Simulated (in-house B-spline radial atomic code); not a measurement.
## Ionising the polonium ion Po⁸⁺ with different functionals

Computed with a radial B-spline atomic code at the basis-set limit: scalar-relativistic (spin-free X2C) Hamiltonian, Fermi nucleus of rms radius 5.5628 fm, spin-polarised at highest spin, spherical fractional occupations for the functionals, the average over the highest-spin determinants for Hartree-Fock. The ionisation energy is the difference of two self-consistent energies, [Xe] 4f14 5d8 → [Xe] 4f14 5d7, without Breit or QED terms; ε is the level of the shell that loses the electron (its least bound occupied spin orbital). There is no spin-orbit coupling in this Hamiltonian.

Hybrids are left out here: with spherical fractional occupations of an open shell their exact exchange keeps a self-interaction that integer-occupation calculations don't have.

```json
{"method": "Hartree-Fock", "rung": "Hartree-Fock", "ΔSCF (eV)": "146.20", "-ε(5d) (eV)": "147.24"}
{"method": "LDA VWN5", "rung": "LDA", "ΔSCF (eV)": "148.10", "-ε(5d) (eV)": "138.45"}
{"method": "LDA PW92", "rung": "LDA", "ΔSCF (eV)": "148.09", "-ε(5d) (eV)": "138.44"}
{"method": "LDA exchange-only", "rung": "LDA", "ΔSCF (eV)": "145.91", "-ε(5d) (eV)": "136.32"}
{"method": "PBE", "rung": "GGA", "ΔSCF (eV)": "147.68", "-ε(5d) (eV)": "138.07"}
{"method": "PBEsol", "rung": "GGA", "ΔSCF (eV)": "147.72", "-ε(5d) (eV)": "138.11"}
{"method": "BLYP", "rung": "GGA", "ΔSCF (eV)": "147.46", "-ε(5d) (eV)": "137.84"}
{"method": "RPBE", "rung": "GGA", "ΔSCF (eV)": "147.60", "-ε(5d) (eV)": "138.00"}
{"method": "PW91", "rung": "GGA", "ΔSCF (eV)": "147.79", "-ε(5d) (eV)": "138.18"}
{"method": "BP86", "rung": "GGA", "ΔSCF (eV)": "147.80", "-ε(5d) (eV)": "138.18"}
{"method": "AM05", "rung": "GGA", "ΔSCF (eV)": "147.81", "-ε(5d) (eV)": "138.18"}
{"method": "OLYP", "rung": "GGA", "ΔSCF (eV)": "148.10", "-ε(5d) (eV)": "138.50"}
{"method": "TPSS", "rung": "meta-GGA", "ΔSCF (eV)": "147.63", "-ε(5d) (eV)": "138.05"}
{"method": "SCAN", "rung": "meta-GGA", "ΔSCF (eV)": "147.76", "-ε(5d) (eV)": "138.27"}
{"method": "r2SCAN", "rung": "meta-GGA", "ΔSCF (eV)": "147.81", "-ε(5d) (eV)": "138.32"}
{"method": "revTPSS", "rung": "meta-GGA", "ΔSCF (eV)": "147.66", "-ε(5d) (eV)": "138.08"}
```

Problem. How do they compare with the NIST value?

Solution. NIST lists 146 eV ± 2.2 (tabulated theory, ground level to ground level). Errors run from -0.19 to +2.00 eV; all lie within about twice that uncertainty, so the table can't rank the methods. Hartree-Fock also lacks correlation.

Run times: 16 timed runs behind this took 0.45 to 0.9 s of wall time each (median 0.55 s), on one thread (processor not recorded).
